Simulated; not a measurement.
Potential energy curve for Al₂, singlet (an excited spin state: the ground state is a triplet).

Level of theory: full CI/aug-cc-pVDZ, frozen core run with an electronic-structure code.

Relative to R = 3.06 Å, what are the energies at R = 3.29, 3.52, 4.30, 4.73 Å?

0.060 eV at 3.29 Å, 0.167 eV at 3.52 Å, 0.567 eV at 4.30 Å, 0.721 eV at 4.73 Å.

The scan ran from 1.74 to 8.18 Å; beyond the distances shown full CI changes its symmetry label. Also computed but left out beside FCI, since their determinant holds another spin at the minimum (<S²> over 0.7 above the pure value): UMP2, UCCSD, UCCSD(T), UKS-B3LYP, UKS-BLYP.
